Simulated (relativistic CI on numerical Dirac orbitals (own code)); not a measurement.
At³⁹⁺: sensitivity of the levels to the model

Base calculation: Dirac-Coulomb-Breit CI, separate exchange-only KLI orbitals for each configuration, QED by a radiative potential, unscaled Slater integrals.

Configuration list (outside the closed core [Ar] 3d10): 4s²4p⁶4d¹⁰, 4s²4p⁶4d⁹4f, 4s²4p⁵4d¹⁰4f, 4s4p⁶4d¹⁰4f, 4s²4p⁶4d⁹5s, 4s²4p⁶4d⁹5p, 4s²4p⁶4d⁹5d, 4s²4p⁵4d¹⁰5s, 4p⁶4d¹⁰4f², 4p⁶4d⁹4f³, 4p⁵4d¹⁰4f³, 4p⁶4d⁹4f²5s, 4p⁶4d⁹4f²5p, 4p⁶4d⁹4f²5d. Double excitations out of closed p, d and f shells are left out; levels of such configurations are missing from the list, as are those of other unlisted configurations, and high levels can miss mixing partners. These lack a partner that the ground configuration has and come out too high: 4s²4p⁵4d¹⁰5s.

The lowest level and the first level of each name with at least 55 % of one term (blank where a level has no safe partner in the second run):

```csv
Level,Base (eV),Shift (eV)
4s²4p⁶4d¹⁰ ¹S0,0.000,0.000
4s²4p⁶4d⁹4f ³P°0,244.185,-0.048
4s²4p⁶4d⁹4f ³P°1,247.716,-0.049
4s²4p⁶4d⁹4f ³H°5,252.929,-0.051
4s²4p⁶4d⁹4f ³F°3,257.082,+0.016
4s²4p⁶4d⁹4f ³H°6,260.044,-0.051
4s²4p⁶4d⁹4f ³F°4,266.184,+0.025
4s²4p⁶4d⁹4f ³G°5,268.384,-0.051
4s²4p⁶4d⁹4f ³D°1,273.897,-0.049
4s²4p⁶4d⁹4f ³H°4,287.115,-0.051
4s²4p⁶4d⁹4f ³G°3,295.895,-0.043
4s²4p⁶4d⁹4f ¹P°1,337.197,+0.010
4s²4p⁵4d¹⁰4f ³D1,513.422,-0.045
4s²4p⁵4d¹⁰4f ³D2,518.756,-0.046
4s²4p⁵4d¹⁰4f ³G4,519.255,-0.039
4s²4p⁵4d¹⁰4f ³G5,526.021,-0.033
4s²4p⁵4d¹⁰4f ³F4,534.109,-0.047
4s²4p⁵4d¹⁰4f ¹D2,537.041,-0.049
4s²4p⁶4d⁹5s ³D3,588.688,+0.017
4s²4p⁶4d⁹5s ¹D2,590.024,-0.012
4s²4p⁶4d⁹5s ³D1,624.213,+0.022
4s²4p⁶4d⁹5s ³D2,625.104,0.000
```

At this charge energies of transitions that change n are usually good to better than 1 %, and those within a shell (Δn = 0) to a few per cent.

(1) One thing was changed in a second run, which moved the levels as shown. Which?
A. QED terms removed
B. Breit term removed
C. non-relativistic limit
D. configuration mixing switched off

Results:

(1) D. Configuration mixing switched off. Without mixing, levels that were pushed by configurations of the same parity and J return to their single-configuration places.

LS names give the leading component of a level, which can be under half, so a name can repeat, a term be missing and a line seem to break the LS rules.

Of two timed runs behind this, the shorter needed 1.8 s of wall time and the longer 1.9 s, on one thread of Intel Xeon Platinum 8375C (Ice Lake). The hosts were shared with other jobs, which can slow a run.
